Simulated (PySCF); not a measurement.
C₈H₇F.
SMILES with atom numbers: `[CH:1]#[C:2][C:3]1=[CH:4][C:5]([CH3:6])=[CH:7][C@@H:8]1[F:9]`

Probes without a nucleus sit at each ring's centroid and 1 Å off its mean plane on both sides; NICS is minus the shielding there, NICSzz its component along the normal. Level: GIAO PBE0/pcSseg-1 (PySCF, non-relativistic, gas phase) on the GFN2-xTB geometry, one conformer.

Ring bond lengths (Å), with Mayer bond orders in brackets: C3–C4 1.348 (1.68), C4–C5 1.457 (1.05), C5–C7 1.342 (1.76), C7–C8 1.502 (1.04), C8–C3 1.518 (1.03).

Give the NICS values of each ring in ppm.

```
          ring                                                    type  NICS(0)  NICS(1), two faces  NICS(1)zz, two faces  rms pucker (Å)  centre to ring atoms, mean (Å)
C3–C4–C5–C7–C8  5-membered carbocycle; formal bonds 2 double, 3 single      0.0         -3.7 / -2.5           -0.7 / -0.3            0.02                            1.22
```

What can be read from them?

- C3–C4–C5–C7–C8: mean NICS(1)zz -0.5 ppm, near zero. C8 has four or more neighbours; no verdict on aromaticity is drawn.

List the ring angles and the Hirshfeld charges of the ring atoms.

- C3–C4–C5–C7–C8: C3 108.3° (-0.005 e), C4 110.0° (-0.033 e), C5 109.1° (+0.013 e), C7 109.7° (-0.069 e), C8 102.7° (+0.064 e); sum 539.8° against 540° for a flat convex ring.

What are the shieldings of the ring atoms and their hydrogens in the same run (means over atoms taken as equivalent)?

```csv
atoms,environment,σ isotropic (ppm),"principal values of the symmetric part, first atom (ppm)"
C3,fully substituted alkene carbon,48.5,"-47.1, 46.5, 146.2"
C4,alkene CH carbon,35.6,"-76.1, 51.6, 131.4"
C5,fully substituted alkene carbon,35.2,"-72.2, 34.8, 143.0"
C7,alkene CH carbon,49.2,"-44.8, 54.5, 138.0"
C8,sp3 C–F carbon,84.8,"54.2, 85.6, 114.5"
H on C4,vinylic hydrogen,25.04,"22.1, 24.1, 28.9"
H on C7,vinylic hydrogen,25.50,"23.1, 26.1, 27.3"
H on C8,methine hydrogen,26.15,"24.0, 25.2, 29.2"
```

The run took 42 s wall (with the writing of density and orbital grids) on one thread of an Arm Neoverse V1, shared host, and the process peaked at 0.83 GiB of memory. This is the whole shielding run at PBE0/pcSseg-1, SCF included.
